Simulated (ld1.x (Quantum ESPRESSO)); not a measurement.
Cutoff test, arsenic, TM

ld1.x (Quantum ESPRESSO) 7.5 input, shortened:

```
&input
   title='As', zed=33., rel=1, dft='PBESOL', iswitch=3,
   config='[Ar] 3d10 4s2 4p3 4d-2'
 /
 &inputp
   pseudotype=2, tm=.true., lloc=1,
   nlcc=.true., new_core_ps=.true.
 /
3
4S  1  0   2.00   0.00  1.20  1.20  0.0
4D  3  2  -2.00   0.35  1.30  1.30  0.0
4P  2  1   3.00   0.00  1.50  1.50  0.0
 &test
   configts(1)='4s2 4p3'
 /
```

The pseudo-atom Hamiltonian at the reference potential is diagonalised in spherical Bessel functions j_l(qr) that vanish at 20 bohr, with q² up to the cutoff. All-electron valence levels (Ry): 4s -1.0659, 4p -0.3819.

How do the lowest levels (Ry) of each channel move with the cutoff, and are there ghosts?

```csv
cutoff (Ry),s #1,d #1,p #1,f #1,Σ f·Δε (mRy)
8,-0.8566,0.0621,-0.3741,0.1132,442.1
12,-0.9344,0.0621,-0.3751,0.1132,283.5
21,-0.9471,0.0621,-0.3774,0.1132,251.2
30,-0.9826,0.0621,-0.3783,0.1132,177.6
40,-1.0396,0.0621,-0.3804,0.1132,57.1
50,-1.0587,0.0621,-0.3815,0.1132,15.7
70,-1.0611,0.0621,-0.3816,0.1132,10.5
90,-1.0637,0.0621,-0.3819,0.1132,4.7
110,-1.0648,0.0620,-0.3819,0.1132,2.3
160,-1.0655,0.0620,-0.3819,0.1132,1.0
200,-1.0656,0.0615,-0.3819,0.1132,0.6
400,-1.0659,-1.4315,-0.3819,0.1132,0.0
```

Result: ghost state, extra bound levels that the all-electron valence spectrum of the same l lacks: d at -19.5 eV (a true bound ghost makes a file unfit for plane-wave use); 10 mRy is reached at 80 Ry and 1 mRy at 160 Ry.

The calculation behind this took 1.5 s (wall time) on one thread (processor not recorded).
